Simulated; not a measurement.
Input:

Input:
```yaml
crystal:
  periodic: [false, false, false]
  atoms:
    - {symbol: As, position_ang: [1.09626953, -0.01180087, 0.02967829]}
    - {symbol: As, position_ang: [-1.05912284, 0.01414835, -0.00464587]}
basis:
  gaussian:
    orbitals: def2-TZVP
hamiltonian:
  xc: b3lyp
  dispersion: d3bj
total_charge: -1
magnetization: {spin_polarized: true, initial_magnetization: 1}
relax: {f_tol: 0.002, max_steps: 150}
```

Task: Which total energy does the run end on?

Result: -4471.87130 Eh (B3LYP-D3(BJ)/def2-TZVP). The basis has 96 functions.
